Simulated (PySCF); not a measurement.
Problem. Give a PBE0-D3(BJ)/def2-SVP geometry of `O=C1C=CC=C(C(Cl)Cl)C1=O`.

Solution. 
```
atom  x, y, z in Å
O1    -0.2152    0.7496   -1.3101
C2     0.5608   -0.0652   -0.8731
C3     0.1477   -1.3737   -0.3467
C4     1.0655   -2.2245    0.1566
C5     2.4866   -1.9107    0.1936
C6     2.9897   -0.7515   -0.2835
C7     4.4462   -0.4124   -0.3342
Cl8    5.3812   -1.1726    0.9676
Cl9    5.0936   -0.8734   -1.9367
C10    2.0753    0.2702   -0.8445
O11    2.4613    1.3399   -1.2491
H12   -0.9189   -1.6068   -0.3791
H13    0.7530   -3.1931    0.5553
H14    3.1706   -2.6444    0.6287
H15    4.5829    0.6724   -0.2573
```

Any rigid rotation of these coordinates is as good. Atoms count from 1 in this order. The 6-membered ring C2–C3–C4–C5–C6–C10 has internal angles of 117.4° to 122.7°; it is planar, 0.01 Å rms from its mean plane, widest ring torsion 1°. Of the pairs four or more bonds apart, O11···H15 is among the closest relative to their van der Waals radii: 2.44 Å, 90 % of the sum of Bondi's values. The 7 C–C bonds span 1.349 Å (C3=C4, drawn double) to 1.552 Å (C2–C10, drawn single), a spread of 0.203 Å.

Bonds between heavy atoms (Å): O1=C2 1.207, C2–C3 1.470, C3=C4 1.349, C4–C5 1.456, C5=C6 1.351, C6–C7 1.496, C7–Cl8 1.774, C7–Cl9 1.789, C6–C10 1.481, C10=O11 1.207, C2–C10 1.552.

Level of theory: PySCF 2.14.0, PBE0-D3(BJ)/def2-SVP geometry optimisation, gas phase.

Point group: C1 (no symmetry element, even within 0.4 Å). PBE0-D3(BJ)/def2-SVP frequencies: not computed here. One conformer, not necessarily the lowest (C5–C6–C7–Cl8 -30°).

Run time: the PBE0-D3(BJ)/def2-SVP geometry optimisation behind this (15 atoms in its input) took 5.7 min on one thread of Arm Neoverse V1, with a peak memory of 0.81 GiB. The host was shared with other jobs, which can slow a run.
